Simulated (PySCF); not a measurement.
Several orderings of computed values.

Species are written as SMILES; each is one conformer at its optimised geometry, gas phase, non-relativistic unless stated; the electronic structure was computed with PySCF and density fitting.

Dipoles, sizes and rotational constants follow the conformer. The torsions of the flexible species, by atom-mapped SMILES:
- `[CH2:1]=[CH:2][S:3][CH2:4][SiH:5]([SiH3:6])[SiH3:7]`: C1–C2–S3–C4 -3°, C2–S3–C4–Si5 -173°, S3–C4–Si5–Si6 -65°
- `[CH3:1][CH2:2][Si@@H:3]([Cl:4])[S:5][CH2:6][CH:7]([CH3:8])[CH3:9]`: C1–C2–Si3–Cl4 -60°, C2–Si3–S5–C6 -158°, Si3–S5–C6–C7 -72°, S5–C6–C7–C8 175°
- `[CH3:1][S:2][Si@@H:3]1[SiH2:4][CH2:5][C@H:6]1[SiH3:7]`: C1–S2–Si3–Si4 -89°
- `[CH3:1][O:2][SiH2:3][Si@@:4]1([SiH3:5])[SiH2:6][CH2:7][S:8]1`: C1–O2–Si3–Si4 180°, O2–Si3–Si4–Si5 -46°
- `[CH3:1][C:2](=[S:3])[CH2:4][SiH:5]([SiH3:6])[SiH3:7]`: C1–C2–C4–Si5 93°, C2–C4–Si5–Si6 -177°
- `[CH3:1][C:2](=[S:3])[C@@H:4]([SiH3:5])[SiH2:6][SiH3:7]`: C1–C2–C4–Si5 147°, C2–C4–Si6–Si7 174°
- `[CH3:1][CH:2]([CH3:3])[CH2:4][CH2:5][C:6]1=[C:7]([F:8])[CH2:9]1`: C1–C2–C4–C5 67°, C2–C4–C5–C6 179°, C4–C5–C6–C7 -114°
- `[CH2:1]=[CH:2][SiH2:3][CH2:4][SiH2:5][S:6][SiH3:7]`: C1–C2–Si3–C4 10°, C2–Si3–C4–Si5 70°, Si3–C4–Si5–S6 -176°, C4–Si5–S6–Si7 -168°
- `[F:1][CH:2]([F:3])[C:4]1=[C:5][CH2:6][CH2:7][O:8]1`: F1–C2–C4–C5 -59°
- `[CH3:1][S:2][Si@@H:3]1[SiH2:4][CH2:5][C@@H:6]1[SiH3:7]`: C1–S2–Si3–Si4 -85°
- `[CH2:1]=[C:2]([CH3:3])[SiH2:4][SiH2:5][S:6][SiH3:7]`: C1–C2–Si4–Si5 -129°, C2–Si4–Si5–S6 31°, Si4–Si5–S6–Si7 58°

Question: Rank by dipole moment, highest first (PBE0/pcSseg-1 at GFN2-xTB geometries).
A. `CC[Si@@H](Cl)SCC(C)C`
B. `CO[SiH2][Si@@]1([SiH3])[SiH2]CS1`
C. `CS[Si@@H]1[SiH2]C[C@H]1[SiH3]`
D. `[SiH]([SiH3])([SiH3])CSC=C`

Answer: B (2.52 D), C (1.50 D), D (1.17 D), A (0.65 D).

Q: Give the two extremes of that set in atomic units.

A: `CC[Si@@H](Cl)SCC(C)C`: 0.26 au; `CO[SiH2][Si@@]1([SiH3])[SiH2]CS1`: 0.99 au.

Question: Rank by HOMO–LUMO gap, highest first (PBE0/pcSseg-1 at GFN2-xTB geometries).
A. `C(=S)(C[SiH]([SiH3])[SiH3])C`
B. `CC(C)CCC1=C(F)C1`
C. `CC(=S)[C@@H]([SiH3])[SiH2][SiH3]`
D. `CS[Si@@H]1[SiH2]C[C@H]1[SiH3]`
E. `C=CSC[SiH]([SiH3])[SiH3]`
F. `C=C[SiH2]C[SiH2]S[SiH3]`
G. `CO[SiH2][Si@@]1([SiH3])[SiH2]CS1`
H. `CC[Si@@H](Cl)SCC(C)C`

Answer: B (7.68 eV), H (7.06 eV), F (6.70 eV), D (6.20 eV), E (5.68 eV), G (5.23 eV), C (4.40 eV), A (4.29 eV).

Q: Give the two extremes of that set in kcal/mol.

A: `CC(=S)C[SiH]([SiH3])[SiH3]`: 99 kcal/mol; `CC(C)CCC1=C(F)C1`: 177 kcal/mol.

Question: Rank by smallest rotational constant, highest first (GFN2-xTB).
A. `CC[Si@@H](Cl)SCC(C)C`
B. `CC(C)CCC1=C(F)C1`
C. `C=C[SiH2]C[SiH2]S[SiH3]`
D. `FC(F)C1=[C]CCO1` [radical]
E. `C=C(C)[SiH2][SiH2]S[SiH3]`
F. `CS[Si@@H]1[SiH2]C[C@@H]1[SiH3]`

Answer: D (1.235 GHz), E (0.681 GHz), F (0.628 GHz), B (0.563 GHz), A (0.471 GHz), C (0.417 GHz).

Question: Rank by HOMO energy, highest first (PBE0/pcSseg-1 at GFN2-xTB geometries).
A. `CS[Si@@H]1[SiH2]C[C@H]1[SiH3]`
B. `CC(=S)C[SiH]([SiH3])[SiH3]`
C. `CC(=S)[C@@H]([SiH3])[SiH2][SiH3]`
D. `C=C(C)[SiH2][SiH2]S[SiH3]`

Answer: B (-6.31 eV), C (-6.41 eV), A (-6.64 eV), D (-7.06 eV).

Timing: 11 timed runs behind this (inputs of 13 to 24 atoms) took 51 to 97 s of wall time each (median 75 s), on one thread of various Arm Neoverse processors. The hosts were shared, so the times are rough.
